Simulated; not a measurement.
A set of 12 reactions (hydrogen abstraction), with CCSD(T)/CBS values in kJ/mol:

```csv
reaction,ΔE
`[SiH3][SbH][Cl]` + `F[C](F)F`• → `[SiH3][Sb][Cl]`• + `FC(F)F`,-191.8
`O[Si](O)(O)S` + `F[C](F)F`• → `O[Si](O)(O)[S]`• + `FC(F)F`,-77.8
`CB(C)F` + H• → `[CH2]B(C)F`• + H₂,-23.5
`[NH2][InH][Br]` + F• → `[NH2][In][Br]`• + H–F,-284.6
`C[CH2][GeH3]` + `[CH3]`• → `[CH2][CH2][GeH3]`• + CH₄,-26.0
`[Cl][GaH][Br]` + `[SiH3]`• → `[Cl][Ga][Br]`• + SiH₄,-56.5
`C#C[SiH2]F` + H• → `C#C[SiH]F`• + H₂,-41.4
`BNCC` + `F[C](F)F`• → `B[N]CC`• + `FC(F)F`,9.6
`OC(F)F` + `[SiH3]`• → `[O]C(F)F`• + SiH₄,112.4
`N#C[SiH2]Cl` + Cl• → `N#C[SiH]Cl`• + HCl,-40.9
`[OH][GeH2][GeH3]` + `F[C](F)F`• → `[OH][GeH][GeH3]`• + `FC(F)F`,-112.6
`CC=O` + F• → `C[C]=O`• + H–F,-194.1
```

Calculated with an electronic-structure code (gas phase, PBE0-D4/def2-TZVP geometries, no zero-point term in ΔE). CCSD(T)/CBS is the MP2 limit (def2-TZVPP, def2-QZVPP) plus CCSD(T) − MP2 in def2-TZVPP, frozen cores. This one scheme is used for every species, atoms too. DFT in def2-TZVPP. B3LYP here is the variant with VWN-RPA as its local correlation; programs differ in this. Open shells (•) are unrestricted, without spin–orbit coupling. Spin–orbit coupling would lower the free atoms: a little for Cl, F. def2 core potentials past Kr. For Br, Ga, Ge, In, Sb outer-core shells are correlated without core-valence functions, so the limit isn't a true one: a few kJ/mol of doubt a bond, and 10 to 20 or more in all where bonds break to atoms. Scalar relativity is left out up to krypton. Each species was taken in one conformer, which may not be the lowest.

(1) Give the mean, mean absolute and largest difference (level minus CCSD(T)/CBS, kJ/mol) for: LDA (SPW92), revPBE-D4, B97M-V, r2SCAN, B3LYP, BHLYP, CAM-B3LYP, LC-ωPBE, HF/def2-SVP, CCSD/def2-SVP, HF/def2-TZVPP, SCS-MP2/def2-TZVPP, HF/def2-QZVPP, CCSD/CBS(def2). (An estimate is asked.)

The largest T1 diagnostic in the set is 0.024, for `C#C[SiH]F`• (customary mark 0.045).

CCSD(T)/CBS is a level of theory with its own doubt, and the functionals carry their triple-zeta basis error, so these figures describe this set and don't rank the functionals.

## Answers

(1) The calculation gave: 
| level | mean | mean absolute | largest |
| --- | --- | --- | --- |
| LDA (SPW92) | -13.8 | 25.2 | -66.6 |
| revPBE-D4 | -7.2 | 12.3 | -26.1 |
| B97M-V | -2.2 | 10.1 | -22.3 |
| r2SCAN | -4.2 | 10.7 | -22.4 |
| B3LYP | -7.4 | 9.8 | -19.1 |
| BHLYP | 1.2 | 13.5 | 37.2 |
| CAM-B3LYP | -2.6 | 5.7 | -15.0 |
| LC-ωPBE | 4.1 | 5.8 | 15.6 |
| HF/def2-SVP | 22.9 | 37.1 | 120.0 |
| CCSD/def2-SVP | 9.1 | 12.9 | 43.4 |
| HF/def2-TZVPP | 19.3 | 33.7 | 110.1 |
| SCS-MP2/def2-TZVPP | 5.7 | 8.7 | 19.4 |
| HF/def2-QZVPP | 19.1 | 33.4 | 109.1 |
| CCSD/CBS(def2) | 1.0 | 3.3 | 8.0 |

Wall times of runs on species here (2 to 12 atoms): revPBE-D4/def2-TZVPP single point (33 runs), 0.1 to 5.5 s each on 2 to 4 threads; LC-wPBE/def2-TZVPP single point (11 runs), 0.7 to 10 s each on 2 to 4 threads; CCSD(T)/def2-SVP single point (33 runs), 0.1 to 14 s each on 2 to 4 threads; CCSD(T)/def2-QZVPP single point (11 runs), 0.15 to 44 s each on 2 to 4 threads, plus one NVIDIA H100 GPU for 3 of the runs; PBE0-D4/def2-TZVP relaxation (33 runs), 0.15 s to 2.3 min each on 2 to 4 threads; PBE0-D4/def2-TZVP vibrational analysis (33 runs), 0.15 s to 4.4 min each on 2 to 4 threads. They ran on various AMD EPYC, Arm Neoverse and Intel Xeon processors (where recorded). Some hosts and some GPUs were shared with other jobs. The program was a development build.
